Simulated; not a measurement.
An input meant for the cluster Cr4N4 (charge 0, singlet; atoms displaced at random, 0.08 Å in each coordinate).

```yaml
crystal:
  periodic: [false, false, false]
  atoms:
    - {symbol: Cr, position_ang: [0.006882, 0.722148, 0.618743]}
    - {symbol: Cr, position_ang: [-0.187579, -0.031718, -0.756980]}
    - {symbol: Cr, position_ang: [0.645808, -0.844465, 0.038089]}
    - {symbol: Cr, position_ang: [-1.147245, -0.061152, 0.561249]}
    - {symbol: N, position_ang: [-1.492195, -0.335896, -0.469435]}
    - {symbol: N, position_ang: [0.135203, -0.438636, 1.167040]}
    - {symbol: N, position_ang: [0.565308, 0.603740, -0.513080]}
    - {symbol: N, position_ang: [1.291025, 0.005749, -0.478942]}
basis:
  gaussian: {orbitals: cc-pVDZ}
hamiltonian: {xc: {name: r2SCANh}}
scf: {omitted_lower_state_checks: [starts]}
```

```sh
$ dft run in.yaml --threads 4 --pin off --events-out ev --progress --plain --max-ram 6963MiB
```

Output, abridged:

```
Functional definition: r2SCANh
2440 factors; integrals over basis functions are off by at most 3.7e-4 eV
mean field evaluation 1: about -119363.2008 eV, gradient 3.2e2 eV
mean field evaluation 2: about -116061.1655 eV, gradient 1.2e3 eV
mean field evaluation 4: about -119249.0685 eV, gradient 4.4e2 eV
mean field evaluation 8: about -119494.2200 eV, gradient 2.7e1 eV
mean field evaluation 16: about -119495.4135 eV, gradient 2.7e-1 eV
mean field evaluation 32: about -119495.4136 eV, gradient 5.6e-5 eV
mean field -119495.41363555 eV, -4391.3754542060 hartree, gradient 5.6e-5 eV, S^2 0.000000; 0 other end points of the search recorded, 0 dependent functions left out
reference -119495.41364929 eV, -4391.3754547109 hartree; 62, 62 occupied and 166, 166 virtual orbitals, 2440 factors
Total energy: -119495.41364929 eV, -4391.3754547109 hartree
Checks for a lower state left out: starts
```

(1) Something in this input is off. What?

Results:

(1) The geometry is squeezed to about two thirds of its size. The calculation finished and met its thresholds. The result belongs to that input, not to the species as meant. The restricted singlet is unstable towards broken spin symmetry in Hartree–Fock (as tested in another run); at RKS r2SCANh/cc-pVDZ this wasn't settled.

The calculation behind this (8 atoms in its input) needed 37 s on 4 threads of Arm Neoverse V1. The host was shared with other jobs. The program was a development build.
